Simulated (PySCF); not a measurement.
# A small calculation by hand: chemical shift, span and skew from a shielding tensor

Al(H)2(OH)(NH3) (AlH₆NO), SMILES N.[OH][AlH2] (of its parts, which are bonded in the computed structure), neutral, multiplicity 1. Atoms are numbered in the order given.

```xyz
9

Al     0.6695    -0.2692     0.0000
H      1.4877    -0.1613     1.3659
H      1.4877    -0.1613    -1.3659
O     -0.7890    -1.2122     0.0000
H     -0.8222    -2.1676     0.0000
N     -0.3907     1.4818     0.0000
H     -0.9920     1.4948    -0.8193
H      0.1747     2.3249     0.0000
H     -0.9920     1.4948     0.8193
```

Coordinates come from a B3LYP-D3(BJ)/def2-TZVP optimisation. The geometry has at least one imaginary mode, so it is a saddle point at that level.

GIAO shieldings from PBE0/pcSseg-1 (PySCF), non-relativistic, no solvent. The symmetric part of the tensor of N6 has the principal values 223.8, 228.5, 246.8 ppm. The same nucleus in NH3 has σ = 267.4 ppm at this level (PySCF, at its B3LYP-D3(BJ)/def2-TZVP geometry).

**Question.** Work out the isotropic shielding, the ¹⁵N shift against NH3, the span and the skew.

**Answer.** 
σ(iso) = (σ11 + σ22 + σ33)/3 = 233.0 ppm. δ = σ(ref) − σ(iso) = 267.4 − (233.0) = 34.4 ppm.
Span Ω = σ33 − σ11 = 23.0 ppm. Skew κ = 3(σ(iso) − σ22)/Ω = 0.59. Tumbling in solution averages the tensor to δ; in a static solid the shielding alone would spread this spin-1/2 line over Ω.
